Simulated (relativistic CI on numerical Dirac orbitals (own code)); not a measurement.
Ra74+: sensitivity of the levels to the model

Base calculation: Dirac-Coulomb-Breit CI, separate exchange-only KLI orbitals for each configuration, a model potential for QED, unscaled Slater integrals.

Configuration list (outside the closed core [Ne]): 3s²3p², 3s²3p3d, 3s3p³, 3s²3d², 3p⁴, 3s3p²3d, 3p²3d², 3s3p3d², 3p³3d, 3s²3d4s, 3s²3d4p, 3s²3p4s, 3s3p3d4s, 3p³4s, 3s²3p4p, 3s3p3d4p, 3p³4p, 3s²3p4d, 3p²3d4s, 3s²3p4f, 3s3p²4s, 3p²3d4p, 3s3p²4p, 3s3p²4d, 3s3p²4f, 3s²4s², 3s²3p5s, 3s²4s4p, 3s²3p5p, 3s²3p5d, 3s²3p5f, 3s²3p5g, 3s²4p², 3s3p4s², 3s3p4s4p, 3s3p²5s. Levels of other configurations are missing.

Variants: (1) P86 correlation estimate; (2) QED terms removed; (3) one mean potential for all configurations. Shifts of the energy above 3s²3p² ³P0, in eV, for the lowest level and the first level of each name with at least 55 % of one term (blank where a level changes its place among those of its configuration and J or its character, or is not in the variant):

| Level | Base | Δ(1) | Δ(2) | Δ(3) |
| --- | --- | --- | --- | --- |
| 3s²3p² ³P0 | 0.00 | 0.00 | 0.00 | 0.00 |
| 3s²3p² ³P1 | 822.03 | 0.00 | -0.42 | +0.01 |
| 3s²3p² ¹D2 | 833.17 | 0.00 | -0.41 | +0.01 |
| 3s²3p3d ³F°2 | 1095.85 | +0.20 | +1.65 | -0.30 |
| 3s²3p² ³P2 | 1664.82 | 0.00 | -0.74 | +0.02 |
| 3s²3p² ¹S0 | 1690.34 | 0.00 | -0.73 | +0.02 |
| 3s3p³ ³D°3 | 1881.05 | +0.15 | +7.47 | +0.19 |
| 3s3p³ ³P°0 | 1892.98 | +0.16 | +6.57 | +0.13 |
| 3s²3p3d ³P°0 | 1976.83 | +0.19 | +2.50 | -0.21 |
| 3s²3p3d ³F°4 | 2115.82 | +0.21 | +0.80 | -0.30 |
| 3s3p²3d ⁵D0 | 2120.84 | +0.33 | +9.96 | -0.04 |
| 3s²3p3d ³D°3 | 2155.00 | +0.21 | +0.92 | -0.30 |
| 3s²3p3d ¹P°1 | 2169.07 | +0.21 | +0.91 | -0.30 |
| 3s3p²3d ³G5 | 2330.63 | +0.33 | +9.39 | -0.07 |

At this charge energies of transitions that change n are usually good to better than 1 %, and those within a shell (Δn = 0) to a few per cent.

Ionisation energy from the two ground configurations alone: base 10184.8 eV. The NIST ASD value (theoretical) is 10190 eV.

LS names give the leading component of a level, which can be under half, so a name can repeat, a term be missing and a line seem to break the LS rules.

Timing: 4 timed runs behind this took 0.92 to 2.2 s of wall time each, on one thread (processor not recorded).
